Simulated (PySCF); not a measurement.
# Correlation energy of At (astatine, neutral)

[Xe] 4f14 5d10 6s2 6p5, 2P determinant. All numbers are calculated (PySCF 2.14, a scalar-relativistic core potential, in aug-cc-pwCVTZ-PP with ECP60MDF). Frozen: 5s2 5p6 5d10; 7 electrons correlated.

```
  level  correlation energy (mhartree)
   CCSD                        -123.36
    (T)                          -4.07
CCSD(T)                        -127.43
```

Diagnostics: T1 = 0.0066, D1 = 0.0176, largest double amplitude 0.031.

Spin-orbit coupling, absent here, splits the open shell strongly.

Cost of the coupled-cluster step: of the order of 50 core-seconds, for 7 correlated electrons.

Iterations:

```
CC2 = 0
CCSD nocc = (np.int64(4), np.int64(3)), nmo = (87, 87)
frozen orbitals [[0, 1, 2, 3, 4, 5, 6, 7, 8], [0, 1, 2, 3, 4, 5, 6, 7, 8]]
max_cycle = 100
direct = 0
conv_tol = 1e-08
conv_tol_normt = 1e-06
diis_space = 8
diis_start_cycle = 0
Init t2, MP2 energy = -0.108127575267811
Init E_corr(UCCSD) = -0.10812757526888
cycle = 1  E_corr(UCCSD) = -0.119646804728326  dE = -0.0115192295  norm(t1,t2) = 0.0390995
cycle = 2  E_corr(UCCSD) = -0.122253688793699  dE = -0.00260688407  norm(t1,t2) = 0.0129342
cycle = 3  E_corr(UCCSD) = -0.1233893744132  dE = -0.00113568562  norm(t1,t2) = 0.00541135
cycle = 4  E_corr(UCCSD) = -0.123367324091936  dE = 2.20503213e-05  norm(t1,t2) = 0.000818187
cycle = 5  E_corr(UCCSD) = -0.123354569846443  dE = 1.27542455e-05  norm(t1,t2) = 0.000213649
cycle = 6  E_corr(UCCSD) = -0.123357158042874  dE = -2.58819643e-06  norm(t1,t2) = 7.11607e-05
cycle = 7  E_corr(UCCSD) = -0.123357448963953  dE = -2.90921079e-07  norm(t1,t2) = 1.85345e-05
cycle = 8  E_corr(UCCSD) = -0.123357290584816  dE = 1.58379137e-07  norm(t1,t2) = 5.66842e-06
cycle = 9  E_corr(UCCSD) = -0.123357294084244  dE = -3.4994283e-09  norm(t1,t2) = 1.77245e-06
cycle = 10  E_corr(UCCSD) = -0.123357293101877  dE = 9.8236734e-10  norm(t1,t2) = 3.14768e-07
UCCSD converged
E(UCCSD) = -261.4844927336487  E_corr = -0.123357293101877
UCCSD(T) correction = -0.00406785416017096
```
